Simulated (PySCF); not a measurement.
PySCF was given this input:
```python
from pyscf import gto, scf, mp

mol = gto.M(
    atom='''
Si   -0.00000000    0.00000000   -0.00000000
H     0.85687118    0.83207387    0.84090169
H    -0.85685565   -0.82713035    0.84578045
H    -0.82961346    0.85438800   -0.84584481
H     0.82959793   -0.85933152   -0.84083733
''',
    basis='def2-tzvp',
    verbose=5,
    cart=True,
)

mf = scf.RHF(mol)
mf.kernel()

pt = mp.MP2(mf)
pt.kernel()
print('E(MP2) = %.10f' % pt.e_tot)
```

Q: Predict the SCF-reference HOMO-LUMO gap from MP2/def2-TZVP in PySCF.

A: 17.15 eV

Q: Predict the number of basis functions from MP2/def2-TZVP.

A: 66

Q: What is the computed SCF-reference HOMO energy (MP2/def2-TZVP)?

A: -13.31 eV

Q: What is the computed SCF-reference Mulliken (on the basis functions themselves) charges in atom order (MP2/def2-TZVP)?

A: Si1 0.26, H2 -0.06, H3 -0.06, H4 -0.06, H5 -0.06

Q: What is the computed total energy (MP2/def2-TZVP)?

A: -291.494093 Ha

Q: Predict the MP2 correlation energy from MP2/def2-TZVP.

A: -0.2362 Eh
